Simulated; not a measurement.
One change: `F[SiH]1C=CO1` becomes `N[Si]1(F)C=CO1`.

PBE0-D4/def2-TZVP geometries, multiplicity 1. Each molecule was computed in one conformer, which needn't be the lowest.

| property | `F[SiH]1C=CO1` |
| --- | --- |
| LUMO energy (PBE0/def2-TZVPP) / eV | -0.56 |
| HOMO–LUMO gap (PBE0/def2-TZVPP) / eV | 6.79 |
| LUMO energy (PBE/def2-TZVPP) / eV | -1.56 |
| HOMO–LUMO gap (PBE/def2-TZVPP) / eV | 4.54 |
| HOMO energy (ωB97M-V/def2-TZVPP) / eV | -9.61 |
| HOMO–LUMO gap (B3LYP/def2-TZVPP) / eV | 6.31 |

Q: What does the change do to each property? (Estimate.)

A: the program gave:
```json
{"property": "LUMO energy (PBE0/def2-TZVPP) / eV", "`N[Si]1(F)C=CO1`": "-0.30", "shift": "0.26"}
{"property": "HOMO–LUMO gap (PBE0/def2-TZVPP) / eV", "`N[Si]1(F)C=CO1`": "6.68", "shift": "-0.11"}
{"property": "LUMO energy (PBE/def2-TZVPP) / eV", "`N[Si]1(F)C=CO1`": "-1.30", "shift": "0.26"}
{"property": "HOMO–LUMO gap (PBE/def2-TZVPP) / eV", "`N[Si]1(F)C=CO1`": "4.41", "shift": "-0.13"}
{"property": "HOMO energy (ωB97M-V/def2-TZVPP) / eV", "`N[Si]1(F)C=CO1`": "-9.23", "shift": "0.38"}
{"property": "HOMO–LUMO gap (B3LYP/def2-TZVPP) / eV", "`N[Si]1(F)C=CO1`": "6.20", "shift": "-0.11"}
```

With PBE0 the HOMO rises by 0.38 eV and the LUMO rises by 0.26 eV, so the gap narrows by about 0.12 eV. PBE moves the HOMO by 0.40 eV and ωB97M-V by 0.38 eV.

B3LYP here is the variant with VWN-RPA as its local correlation; programs differ in this.

Positive LUMOs are unbound, so they and the gaps depend on the basis.

Wall-clock times of runs on species here (8 to 10 atoms): PBE0-D4/def2-TZVPP single point (2 runs), 3.2 to 3.6 s each on 2 to 4 threads; B97M-V/def2-TZVPP single point, 11 s on 2 threads; PBE0-D4/def2-TZVP relaxation (2 runs), 43 to 53 s each on 2 to 4 threads; PBE0-D4/def2-TZVP vibrational analysis, 2.5 min on 2 threads. They ran on AMD EPYC 7R43 or Arm Neoverse V1. The hosts were shared, and the program was a development build.
